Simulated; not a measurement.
Consider the silylene formation by 1,1-elimination: `F[SiH](F)/C=C\[SiH3]` → `F[Si]F` + `C=C[SiH3]`.

Calculated with an electronic-structure code (gas phase, PBE0-D4/def2-TZVP geometries, no zero-point term in ΔE). CBS: MP2 limit from def2 TZ/QZ plus the TZ coupled-cluster correction, frozen cores. This one scheme is used for every species. Functionals use def2-TZVPP. Each species was taken in one conformer, which may not be the lowest.

`F[SiH](F)/C=C\[SiH3]`:

Z-matrix (Å, degrees):
```
Si
F 1 1.589
C 1 1.850 2 111.1
F 1 1.590 2 106.9 3 116.2
H 1 1.475 2 107.8 3 -128.1
C 3 1.338 1 126.3 2 -64.1
H 3 1.092 1 115.4 2 116.4
Si 6 1.868 3 125.8 1 0.8
H 6 1.091 3 117.7 1 -179.6
H 8 1.486 6 109.2 3 -5.1
H 8 1.486 6 109.7 3 -125.3
H 8 1.486 6 110.1 3 115.3
```

`F[Si]F`:

Cartesian coordinates in Å:
```
F -0.224 1.244 0.189
Si 0.151 -0.059 -0.662
F 0.074 -1.185 0.474
```

`C=C[SiH3]`:

Z-matrix (Å, degrees):
```
Si
C 1 1.859
H 1 1.488 2 110.8
H 1 1.487 2 109.0 3 -120.3
H 1 1.488 2 110.8 3 119.3
C 2 1.330 1 123.1 3 120.2
H 2 1.089 1 118.8 3 -59.8
H 6 1.087 2 122.2 1 -180.0
H 6 1.087 2 121.7 1 0.0
```

CCSD(T)/CBS gives +34.3 kcal/mol.

Problem. Another level gave +35.5 kcal/mol. Which?
A. ωB97M-V/def2-TZVPP
B. HF/def2-TZVPP
C. PBE0/def2-TZVPP
D. ωB97X-V/def2-TZVPP

Solution. D. ωB97X-V 35.5, HF/def2-TZVPP 32.7, PBE0 33.7, ωB97M-V 31.3 kcal/mol.

Largest T1 diagnostic among the species: 0.015.

From PBE to PBE0 (25 % exact exchange), in def2-TZVPP and without D4, ΔE moves by +4.2 kcal/mol. The D4 term adds +4.4 kcal/mol with B3LYP and +2.4 kcal/mol with PBE0; it sums over pairs of atoms, weighted by their polarisabilities, and B3LYP, whose exchange is more repulsive, gets the larger term.

B3LYP here is the variant with VWN-RPA as its local correlation; programs differ in this.

CCSD(T)/CBS has its own doubt, a few kJ/mol and more with outer-core shells, so smaller differences from it don't rank the levels.

Wall times of runs on species here (3 to 12 atoms): PBE0-D4/def2-TZVPP single point (3 runs), 0.65 to 1.9 s each on 2 threads, plus one NVIDIA H100 GPU for one of the runs; CCSD(T)/def2-TZVPP single point (3 runs), 1.9 to 19 s each on 2 threads, plus one NVIDIA H100 GPU for one of the runs; wB97M-V/def2-TZVPP single point (3 runs), 2.8 to 6.5 s each on 2 threads, plus one NVIDIA H100 GPU for one of the runs; PBE0-D4/def2-TZVP vibrational analysis (2 runs), 4.3 to 65 s each on 2 threads. The processor was AMD EPYC 7R13 (where recorded). Some hosts and some GPUs were shared, and the program was a development build.
